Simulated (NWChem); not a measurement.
```
       SMILES        formula  geometry optimised at
-  ----------  -------------  ---------------------
A   CC1(C)CC1          C5H10          PBE0/def2-SVP
B   FS(F)(F)F            SF4          PBE0/def2-SVP
C  C[SiH](C)C        C3H10Si          PBE0/def2-SVP
D      F[Si]F  SiF2, singlet    PBE-D3(BJ)/def2-SVP
```

### Question
Rank by dipole moment, lowest first, as NWChem gives it at B3LYP/6-311++G**.

### Answer
A (0.13 D), C (0.53 D), B (1.12 D), D (1.79 D)
